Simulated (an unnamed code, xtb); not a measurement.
Stretching the Al1–H2 bond in AlH3Se (SMILES [AlH2][SeH]) (multiplicity 1 held, fragments rigid). Energies count from the point at 1.573 Å.
Geometry at that point (charge 0, multiplicity 1):
```json
[
 {"atom": "Al", "x (Å)": "0.3641", "y (Å)": "0.0275", "z (Å)": "-1.5573"},
 {"atom": "H", "x (Å)": "-0.6985", "y (Å)": "-0.5698", "z (Å)": "-2.5521"},
 {"atom": "H", "x (Å)": "1.7454", "y (Å)": "0.6424", "z (Å)": "-1.9937"},
 {"atom": "Se", "x (Å)": "-0.2012", "y (Å)": "-0.0305", "z (Å)": "0.6966"},
 {"atom": "H", "x (Å)": "1.0606", "y (Å)": "0.6067", "z (Å)": "1.1072"}
]
```

```json
[
 {"level": "GFN2-xTB", "energy at R = 5.035 Å (kcal/mol)": "107.50", "cost": "-"},
 {"level": "R-HF/def2-SVP", "energy at R = 5.035 Å (kcal/mol)": "159.58", "cost": "-"},
 {"level": "U-HF/def2-SVP", "energy at R = 5.035 Å (kcal/mol)": "68.57", "cost": "-"},
 {"level": "R-MP2/def2-SVP", "energy at R = 5.035 Å (kcal/mol)": "115.99", "cost": "-"},
 {"level": "U-MP2/def2-SVP", "energy at R = 5.035 Å (kcal/mol)": "81.54", "cost": "-"},
 {"level": "R-SCS-MP2/def2-SVP", "energy at R = 5.035 Å (kcal/mol)": "108.44", "cost": "-"},
 {"level": "U-SCS-MP2/def2-SVP", "energy at R = 5.035 Å (kcal/mol)": "84.21", "cost": "-"},
 {"level": "R-CCSD/def2-SVP", "energy at R = 5.035 Å (kcal/mol)": "91.43", "cost": "-"},
 {"level": "U-CCSD/def2-SVP", "energy at R = 5.035 Å (kcal/mol)": "84.67", "cost": "-"},
 {"level": "R-CCSD(T)/def2-SVP", "energy at R = 5.035 Å (kcal/mol)": "77.23", "cost": "-"},
 {"level": "U-CCSD(T)/def2-SVP", "energy at R = 5.035 Å (kcal/mol)": "84.65", "cost": "-"},
 {"level": "R-CCSDT/def2-SVP", "energy at R = 5.035 Å (kcal/mol)": "84.94", "cost": "-"},
 {"level": "R-CCSDT(Q)/def2-SVP", "energy at R = 5.035 Å (kcal/mol)": "84.30", "cost": "-"},
 {"level": "CASSCF(2,2)/def2-SVP", "energy at R = 5.035 Å (kcal/mol)": "77.51", "cost": "-"},
 {"level": "SC-NEVPT2 on CASSCF(2,2)/def2-SVP", "energy at R = 5.035 Å (kcal/mol)": "81.39", "cost": "×1"},
 {"level": "FIC-NEVPT4(SD) on CASSCF(2,2)/def2-SVP", "energy at R = 5.035 Å (kcal/mol)": "84.22", "cost": "×1"},
 {"level": "FIC-MRCISD on CASSCF(2,2)/def2-SVP", "energy at R = 5.035 Å (kcal/mol)": "84.03", "cost": "-"},
 {"level": "FIC-MRCISD+Q on CASSCF(2,2)/def2-SVP", "energy at R = 5.035 Å (kcal/mol)": "84.71", "cost": "×1"}
]
```

The rows run from 68.57 (U-HF/def2-SVP) to 159.58 kcal/mol (R-HF/def2-SVP). In def2-SVP the value moves U-HF 68.57, U-MP2 81.54, U-CCSD 84.67, U-CCSD(T) 84.65, a shift of 16.08 from U-HF to U-CCSD(T). At this length the closed-shell reference breaks down, so R-CCSD ends too high (91.43) and R-CCSD(T) too low (77.23) beside 84.71 from FIC-MRCISD+Q: both are failures of the method, not the bond's true energy.

Restricted levels (R-, RO-) in cc, def2 and unpolarised 6-31G sets keep to the state of the molecule at rest. U- levels take the lowest unrestricted solution at each point, which mixes spins at long bonds. Active spaces are followed from a long bond inwards. Levels need not reach the same state.

Cores are frozen in the correlated methods. Filled d and f shells under p-block atoms count as core.

Doubts at one or more of the structures used: a restricted determinant that unrestricted orbitals would lower (R-HF/def2-SVP, R-MP2/def2-SVP, R-SCS-MP2/def2-SVP, R-CCSD/def2-SVP, R-CCSD(T)/def2-SVP, R-CCSDT/def2-SVP, R-CCSDT(Q)/def2-SVP); a spin-contaminated determinant (U-HF/def2-SVP, U-MP2/def2-SVP, U-SCS-MP2/def2-SVP, U-CCSD/def2-SVP, U-CCSD(T)/def2-SVP); other coupled-cluster roots lie near (R-CCSD/def2-SVP, R-CCSD(T)/def2-SVP, R-CCSDT/def2-SVP, R-CCSDT(Q)/def2-SVP); T1 above 0.05 (R-CCSD/def2-SVP, R-CCSD(T)/def2-SVP, R-CCSDT/def2-SVP, R-CCSDT(Q)/def2-SVP).

Codes used: unnamed code (Gaussian orbitals); xtb for the GFN methods.  The GFN methods have no spin term and hold the electronic entropy of 300 K.

Costs are rough ratios of core time to SC-NEVPT2 on CASSCF(2,2)/def2-SVP (about 2.1 s over the structures, on one shared machine); a dash marks a level with no comparable run of its own.

The unnamed code is a quantum-chemistry and plane-wave program.
